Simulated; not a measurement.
Q: These are the eigenvalues of the occupied orbitals of an atom or ion with whole-number occupations (eV). All-electron calculation, Dirac Kohn-Sham, PBE, spin-unpolarised, spherical densities, finite nucleus; Fermi nuclear charge, rms radius of each element as measured or else 0.836 A^(1/3) + 0.57 fm. Program: a radial shooting solver on a logarithmic mesh with Libxc functionals.

| orbital | eigenvalue |
|---|---|
| 1s1/2 | -121869.0 |
| 2s1/2 | -22947.77 |
| 2p1/2 | -22171.05 |
| 2p3/2 | -17910.25 |
| 3s1/2 | -5831.752 |
| 3p1/2 | -5472.027 |
| 3p3/2 | -4484.769 |
| 3d3/2 | -3909.307 |
| 3d5/2 | -3711.343 |
| 4s1/2 | -1503.097 |
| 4p1/2 | -1338.692 |
| 4p3/2 | -1078.518 |
| 4d3/2 | -815.3490 |
| 4d5/2 | -767.8058 |
| 4f5/2 | -421.5951 |
| 4f7/2 | -408.9739 |
| 5s1/2 | -335.0827 |
| 5p1/2 | -270.0120 |
| 5p3/2 | -206.8696 |
| 5d3/2 | -111.1400 |
| 5d5/2 | -101.7469 |
| 6s1/2 | -48.6582 |
| 6p1/2 | -29.9168 |
| 6p3/2 | -20.0587 |
| 7s1/2 | -3.8647 |
| 5f5/2 | -2.4913 |
| 5f7/2 | -1.4803 |

Which element is it, and in what charge state? The configuration may be excited. Open shells, if any, are shared by 2j + 1.

A: Z = 94, plutonium, charge 0: Pu in [Rn] 5f6 7s2. The list shows which subshells hold electrons but not how many an open one holds; the 1s level, -4478.6 hartree, gives Z - s = 94.6 by -(Z - s)^2/2, which with screening and relativity narrows Z to a few neighbours, and the depths of the outer levels then fix element, charge and occupations together.

The run behind this took 0.16 s on one thread (processor not recorded).
